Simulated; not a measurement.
Isolated molecules relaxed with PBE0-D4/def2-TZVP; ΔE leaves out vibrations. CCSD(T)/CBS adds triple-zeta CCSD(T) − MP2 to the extrapolated MP2 energy (def2 sets, frozen cores). This one scheme is used for every species. Each species was taken in one conformer, which may not be the lowest.

Reaction (formal exchange of groups at a B–C bond): `CBC(C)=O` + `C[SiH2]SC#N` → `CBS[SiH2]C` + `CC(=O)C#N`

`CBC(C)=O`:

```xyz
12

C    -0.018    1.354   -1.342
B    -0.057    0.966    0.164
C     0.465   -0.414    0.679
C    -0.222   -1.716    0.906
O     1.657   -0.242    0.892
H    -1.066    1.378   -1.680
H     0.363    2.365   -1.506
H     0.517    0.653   -1.985
H    -0.398    1.755    1.000
H    -1.040   -1.576    1.621
H     0.477   -2.466    1.279
H    -0.678   -2.057   -0.029
```

`C[SiH2]SC#N`:

Cartesian coordinates in Å:
```
C -0.805 -1.054 -0.167
Si 0.901 -0.349 -0.338
S 0.810 1.800 -0.711
C -0.086 2.167 0.663
N -0.709 2.425 1.603
H -0.745 -2.127 0.031
H -1.328 -0.579 0.666
H -1.386 -0.898 -1.078
H 1.623 -0.824 -1.545
H 1.725 -0.560 0.875
```

`CBS[SiH2]C`:

Z-matrix (Å, degrees):
```
C
B 1 1.557
H 1 1.097 2 109.6
H 1 1.091 2 115.0 3 -122.8
H 1 1.097 2 109.4 3 114.8
S 2 1.790 1 120.8 3 123.6
H 2 1.200 1 120.5 3 -56.7
Si 6 2.155 2 99.8 1 -179.2
C 8 1.863 6 111.3 2 68.9
H 8 1.485 6 108.9 2 -53.9
H 8 1.486 6 105.5 2 -170.8
H 9 1.093 8 110.4 6 178.8
H 9 1.092 8 110.7 6 58.7
H 9 1.092 8 110.5 6 -61.4
```

`CC(=O)C#N`:

Cartesian coordinates in Å:
```
C -0.889 0.206 -0.340
C 0.397 -0.531 -0.164
O 0.705 -1.545 -0.724
C 1.335 0.088 0.797
N 2.051 0.585 1.548
H -1.400 0.288 0.623
H -1.515 -0.316 -1.061
H -0.685 1.226 -0.679
```

```json
{"species": "`CBC(C)=O`", "HF/def2-QZVPP energy (Eh)": "-217.30697"}
{"species": "`C[SiH2]SC#N`", "HF/def2-QZVPP energy (Eh)": "-819.67945"}
{"species": "`CBS[SiH2]C`", "HF/def2-QZVPP energy (Eh)": "-792.27922"}
{"species": "`CC(=O)C#N`", "HF/def2-QZVPP energy (Eh)": "-244.74752"}
```

Question: Work out ΔE.

Answer: ΔE = (-792.27922) + (-244.74752) − (-217.30697) − (-819.67945) = -0.04032 Eh = -25.3 kcal/mol. CCSD(T)/CBS gives -24.7 kcal/mol.

Largest T1 diagnostic among the species: 0.017.

From PBE to PBE0 (25 % exact exchange), in def2-TZVPP and without D4, ΔE moves by −1.8 kcal/mol.

Wall times of runs on species here (8 to 14 atoms): PBE0-D4/def2-TZVPP single point (4 runs), 2.1 to 3.9 s each on 2 to 4 threads; PBE0-D4/def2-TZVP relaxation (4 runs), 15 to 77 s each on 2 to 4 threads, plus one NVIDIA H100 GPU for one of the runs; MP2/def2-QZVPP single point (3 runs), 17 to 36 s each on 4 threads; PBE0-D4/def2-TZVP vibrational analysis (2 runs), 73 s to 4.5 min each on 2 to 4 threads, plus one NVIDIA H100 GPU for one of the runs. They ran on various AMD EPYC and Arm Neoverse processors (where recorded). Some hosts and some GPUs were shared, so the times are rough. The program was a development build.
